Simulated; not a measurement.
Mt I, configuration [Hg] 5f14 6p5 6d7 7s2 7d1 (a chosen configuration; the ground configuration is not known). All-electron calculation, Dirac Kohn-Sham, PBE, spin-unpolarised, spherical densities, point nucleus; open shells are shared between the two j in proportion to 2j + 1. Program: a radial shooting solver on a logarithmic mesh with Libxc functionals.

Radial electron density D(r) = 4 pi r^2 rho(r):

```
   r/bohr * D(r) (the largest magnitude, 214, reaches the edge; | marks zero)
 0.002288 |                                 *
 0.003253 |                                         *
 0.004662 |                                               *
  0.00663 |                                                *
 0.009502 |                                            *
  0.01351 |                                         *
  0.01937 |                                             *
  0.02754 |                                                      *
  0.03947 |                                                     *
  0.05612 |                                              *
   0.0798 |                                                      *
   0.1144 |                                                  *
   0.1626 |                                      *
   0.2331 |                                           *
   0.3315 |                        *
   0.4751 |                 *
   0.6756 |             *
   0.9683 |      *
    1.377 |  *
    1.958 | *
    2.806 |*
     3.99 *
    5.719 *
    8.132 *
    11.66 *
    16.57 *
    23.75 *
```

D(r) has 6 maxima, at r = 0.00593, 0.0321, 0.0929, 0.220, 0.511, 9.32 bohr, and minima at 0.0140, 0.0566, 0.160, 0.439, 5.81 bohr, inside which lie 2.21, 10.59, 30.27, 63.66, 108.09 electrons.

Cost: the calculation behind this took 0.29 s (wall time) on one thread (processor not recorded).
